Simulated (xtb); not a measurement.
xtb input (GFN2-xTB):

```bash
xtb mol.xyz --gfn 2 --ohess tight --chrg -1 --uhf 0
```
mol.xyz:
```
13

C     -1.82173341     1.32727953     0.38704998
Si    -1.24381854    -0.26213407    -0.72915752
C     -2.08492550    -1.66321636     0.40234411
Si     0.88150843    -0.55732645     0.29037850
Cl     2.32860020     0.93465330    -0.25333863
H     -2.85271201     1.51394906     0.20481205
H     -1.17149385     2.16340654     0.17631026
H     -1.63422451     1.15350252     1.52372331
H     -3.19695555    -1.62612923     0.22289650
H     -1.91999158    -1.53003015     1.45957628
H     -1.72216842    -2.64045447     0.10030941
H      1.53518519    -1.79204710    -0.05832277
H      1.00426121    -0.52163213     1.76319734
```

Output:

```
           -------------------------------------------------
          |                Calculation Setup                |
           -------------------------------------------------

           -------------------------------------------------
          |                 G F N 2 - x T B                 |
           -------------------------------------------------

        Reference                      10.1021/acs.jctc.8b01176
      * Hamiltonian:
        H0-scaling (s, p, d)           1.850000    2.230000    2.230000
        zeta-weighting                 0.500000
      * Dispersion:
        s8                             2.700000
        a1                             0.520000
        a2                             5.000000
        s9                             5.000000
      * Repulsion:
        kExp                           1.500000    1.000000
        rExp                           1.000000
      * Coulomb:
        alpha                          2.000000
        third order                    shell-resolved
        anisotropic                    true
        a3                             3.000000
        a5                             4.000000
        cn-shift                       1.200000
        cn-exp                         4.000000
        max-rad                        5.000000

          ...................................................
          :                      SETUP                      :
          :.................................................:
          :  # basis functions                  46          :
          :  # atomic orbitals                  43          :
          :  # shells                           21          :
          :  # electrons                        32          :
          :  max. iterations                   250          :
          :  Hamiltonian                  GFN2-xTB          :
          :  restarted?                      false          :
          :  GBSA solvation                  false          :
          :  PC potential                    false          :
          :  electronic temp.          300.0000000     K    :
          :  accuracy                    1.0000000          :
          :  -> integral cutoff          0.2500000E+02      :
          :  -> integral neglect         0.1000000E-07      :
          :  -> SCF convergence          0.1000000E-05 Eh   :
          :  -> wf. convergence          0.1000000E-03 e    :
          :  Broyden damping             0.4000000          :
          :  net charge                         -1          :
          :  unpaired electrons                  0          :
          ...................................................

 iter      E             dE          RMSdq      gap      omega  full diag
   1    -16.5526304 -0.165526E+02  0.972E+00    2.94       0.0  T
   2    -16.6375196 -0.848892E-01  0.769E+00    1.77       1.0  T
   3    -16.6585851 -0.210655E-01  0.443E+00    3.11       1.0  T
   4    -16.6816626 -0.230775E-01  0.108E+00    2.90       1.0  T
   5    -16.6829550 -0.129240E-02  0.646E-01    3.00       1.0  T
   6    -16.6830097 -0.546625E-04  0.370E-01    3.03       1.0  T
[...]

   Z      Z             #   av. dist./Å        max./Å        min./Å
   1 H    6 C           6     1.0900183     1.0913657     1.0885966
   1 H   14 Si          2     1.4932353     1.4999291     1.4865415
  14 Si  14 Si          1     2.2536782     2.2536782     2.2536782

           -------------------------------------------------
          |               Frequency Printout                |
           -------------------------------------------------
 projected vibrational frequencies (cm⁻¹)
eigval :       -0.00    -0.00    -0.00     0.00     0.00     0.00
eigval :       48.73    92.01   145.43   150.82   164.31   169.83
eigval :      227.49   333.84   424.88   531.69   635.51   642.94
eigval :      664.04   757.68   768.84   775.71   795.91   811.77
eigval :      939.07  1364.71  1370.19  1527.05  1534.98  1538.24
eigval :     1545.59  1876.98  2007.66  2942.11  2948.44  2978.31
eigval :     2983.68  2995.53  3002.31
 reduced masses (amu)
   1: 24.82   2: 26.62   3: 21.95   4: 21.68   5: 19.27   6: 21.73   7: 20.98   8: 21.09
   9:  3.36  10:  3.25  11: 16.98  12: 14.15  13: 13.77  14: 30.19  15:  6.40  16: 22.95
  17: 10.21  18:  8.07  19: 15.35  20:  3.03  21:  2.92  22:  3.65  23:  4.36  24:  5.68
  25:  2.27  26:  2.99  27:  2.94  28:  1.64  29:  1.63  30:  1.65  31:  1.63  32:  1.96
  33:  1.70  34:  1.81  35:  1.79  36:  1.85  37:  1.80  38:  1.44  39:  1.58
 IR intensities (km·mol⁻¹)
   1:  3.81   2:  3.28   3:  6.36   4:  5.89   5:  2.73   6:  3.14   7:  0.71   8:  0.35
   9:  0.05  10:  0.52  11:  0.13  12:  0.34  13:  4.80  14: 73.97  15: 24.32  16:  2.15
  17:  4.46  18: 98.50  19: 47.94  20:395.02  21:  5.53  22: 49.79  23: 51.12  24: 71.88
  25:443.46  26:  3.01  27:  6.64  28:  0.75  29:  5.55  30:  0.77  31:  3.67  32:606.10
  33:358.83  34:  9.62  35:131.36  36: 18.18  37:168.28  38: 87.35  39: 43.14
 Raman intensities (Ä⁴*amu⁻¹)
   1:  0.00   2:  0.00   3:  0.00   4:  0.00   5:  0.00   6:  0.00   7:  0.00   8:  0.00
Molecule has no symmetry elements
It seems to be the C1 point group
   9:  0.00  10:  0.00  11:  0.00  12:  0.00  13:  0.00  14:  0.00  15:  0.00  16:  0.00
  17:  0.00  18:  0.00  19:  0.00  20:  0.00  21:  0.00  22:  0.00  23:  0.00  24:  0.00
  25:  0.00  26:  0.00  27:  0.00  28:  0.00  29:  0.00  30:  0.00  31:  0.00  32:  0.00
  33:  0.00  34:  0.00  35:  0.00  36:  0.00  37:  0.00  38:  0.00  39:  0.00
 output can be read by thermo (or use thermo option).
 writing <g98.out> molden fake output.
 recommended (thermochemical) frequency scaling factor: 1.0
           -------------------------------------------------
          |             Thermodynamic Functions             |
           -------------------------------------------------

c1  symmetry found (for desy threshold:  0.10E+00) used in thermo

          ...................................................
          :                      SETUP                      :
          :.................................................:
          :  # frequencies                          33      :
          :  # imaginary freq.                       0      :
          :  linear?                             false      :
          :  only rotor calc.                    false      :
          :  symmetry                               c1      :
          :  rotational number                       1      :
          :  scaling factor                  1.0000000      :
          :  rotor cutoff                   50.0000000 cm⁻¹ :
          :  imag. cutoff                  -20.0000000 cm⁻¹ :
          :.................................................:

    mode    ω/cm⁻¹     T·S(HO)/kcal·mol⁻¹    T·S(FR)/kcal·mol⁻¹   T·S(vib)
   ------------------------------------------------------------------------
       1     48.73    -1.45143 ( 47.44%)    -1.06385 ( 52.56%)    -1.24771
       2     92.01    -1.07838 ( 91.98%)    -0.87573 (  8.02%)    -1.06213
       3    145.43    -0.81428 ( 98.62%)    -0.74015 (  1.38%)    -0.81326
       4    150.82    -0.79364 ( 98.81%)    -0.72939 (  1.19%)    -0.79287
       5    164.31    -0.74526 ( 99.15%)    -0.70402 (  0.85%)    -0.74491
       6    169.83    -0.72671 ( 99.25%)    -0.69423 (  0.75%)    -0.72647
       7    227.49    -0.56609 ( 99.77%)    -0.60766 (  0.23%)    -0.56619
   ------------------------------------------------------------------------

   temp. (K)  partition function   enthalpy   heat capacity  entropy
                                   cal/mol     cal/K/mol   cal/K/mol   J/K/mol
 298.15  VIB   508.                 4018.838     24.065     25.116
         ROT  0.380E+06              888.752      2.981     28.514
         INT  0.193E+09             4907.590     27.046     53.629
         TR   0.133E+28             1481.254      4.968     40.334
         TOT                        6388.8439    32.0139    93.9630   393.1412

       T/K    H(0)-H(T)+PV         H(T)/Eh          T*S/Eh         G(T)/Eh
   ------------------------------------------------------------------------
    298.15    0.101813E-01    0.100616E+00    0.446449E-01    0.559712E-01
   ------------------------------------------------------------------------

         :::::::::::::::::::::::::::::::::::::::::::::::::::::
         ::                  THERMODYNAMIC                  ::
         :::::::::::::::::::::::::::::::::::::::::::::::::::::
         :: total free energy         -16.512287144947 Eh   ::
         ::.................................................::
         :: total energy              -16.568258320798 Eh   ::
         :: zero point energy           0.090434759703 Eh   ::
         :: G(RRHO) w/o ZPVE           -0.034463583853 Eh   ::
         :: G(RRHO) contrib.            0.055971175850 Eh   ::
         :::::::::::::::::::::::::::::::::::::::::::::::::::::

optimized geometry written to: xtbopt.xyz

           -------------------------------------------------
          | TOTAL ENERGY              -16.568258320798 Eh   |
          | TOTAL ENTHALPY            -16.467642290291 Eh   |
          | TOTAL FREE ENERGY         -16.512287144947 Eh   |
          | GRADIENT NORM               0.000179986511 Eh/α |
Note: The following floating-point exceptions are signalling: IEEE_UNDERFLOW_FLAG IEEE_DENORMAL
normal termination of xtb
          | HOMO-LUMO GAP               2.969944796060 eV   |
           -------------------------------------------------

------------------------------------------------------------------------
------------------------------------------------------------------------
 total:
 SCF:
 ANC optimizer:
 analytical hessian:
```
